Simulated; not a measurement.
Results of a calculation; reference values are marked as such.
Q: Neutral radon, 86 electrons, occupied as [Rn] (the NIST ground configuration). Code: a radial shooting solver on a logarithmic mesh with Libxc functionals. Model: scalar-relativistic Kohn-Sham, BLYP, spin-unpolarised, spherical densities, point nucleus. Some entries of the table are withheld. Estimate them.

orbital  occ.  eigenvalue (eV)  <r> (bohr)  <1/r> (bohr^-1)
1s          2        -98661.47     0.01503            109.5
2s          2        -17965.62     0.06321            25.75
2p          6        -15227.26     0.05800            22.18
3s          2        -4405.687      0.1631            9.526
3p          6        -3631.804      0.1660            8.506
3d         10        -2892.138      0.1506            7.949
4s          2        -1049.893      0.3566            4.127
4p          6        -796.6471      0.3817            3.679
4d         10        -519.0231      0.3988              (1)
4f         14        -216.4124      0.4072              (2)
5s          2        -201.4745         (3)            1.793
5p          6        -127.5423      0.8706            1.544
5d         10         -46.0413         (4)            1.220
6s          2              (5)         (6)           0.6970
6p          6          -7.5414       2.490           0.5146

A: 
(1) 4d <1/r> (bohr^-1): 3.317
(2) 4f <1/r> (bohr^-1): 2.951
(3) 5s <r> (bohr): 0.7684
(4) 5d <r> (bohr): 1.077
(5) 6s eigenvalue (eV): -21.7526
(6) 6s <r> (bohr): 1.860

Time and hardware: the calculation behind this needed 0.17 s (wall time) on one thread (processor not recorded).
